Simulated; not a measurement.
The manganese ion Mn+, 24 electrons, occupied as [Ar] 3d5 4s1. Calculated with a radial shooting solver on a logarithmic mesh with Libxc functionals: scalar-relativistic Kohn-Sham, BLYP, spin-polarised, spherical densities, finite nucleus; open shells are filled with parallel spins first; Fermi nuclear charge, rms radius 3.7057 fm.

Unscreened Slater integrals over Kohn-Sham orbitals (hartree). They are taken over the spin-up orbitals. Empty in this configuration: 4p.

integral,value
"F0(4s,4s)",0.32903
"F0(4s,3d)",0.41095
"G2(4s,3d)",0.057093
"F0(4s,3p)",0.42285
"G1(4s,3p)",0.026455
"F0(4s,3s)",0.42491
"G0(4s,3s)",0.018759
"F0(4s,4p)",0.29041
"G1(4s,4p)",0.18728
"F0(3d,3d)",0.79936
"F2(3d,3d)",0.36267
"F4(3d,3d)",0.22427
"F0(3d,3p)",0.88674
"F2(3d,3p)",0.41278
"G1(3d,3p)",0.51252
"G3(3d,3p)",0.30843
"F0(3d,3s)",0.90841
"G2(3d,3s)",0.38706
"F0(3d,4p)",0.33897
"F2(3d,4p)",0.077110
"G1(3d,4p)",0.036575
"G3(3d,4p)",0.029234
"F0(3p,3p)",1.0017
"F2(3p,3p)",0.50033
"F0(3p,3s)",1.0289
"G1(3p,3s)",0.68146
"F0(3p,4p)",0.34605
"F2(3p,4p)",0.058607
"G0(3p,4p)",0.014461
"G2(3p,4p)",0.016439
"F0(3s,3s)",1.0588
"F0(3s,4p)",0.34733
"G1(3s,4p)",0.016808
"F0(4p,4p)",0.26381
"F2(4p,4p)",0.13849

Derived for the open shells (J is the average intra-shell exchange parameter used in DFT+U). 3d: Racah B = F2/49 - 5 F4/441 = 0.004859 hartree, C = 35 F4/441 = 0.01780 hartree, C/B = 3.66, F4/F2 = 0.618, J = (F2 + F4)/14 = 0.04192 hartree.

Time and hardware: the calculation behind this took 0.29 s on one thread (processor not recorded).
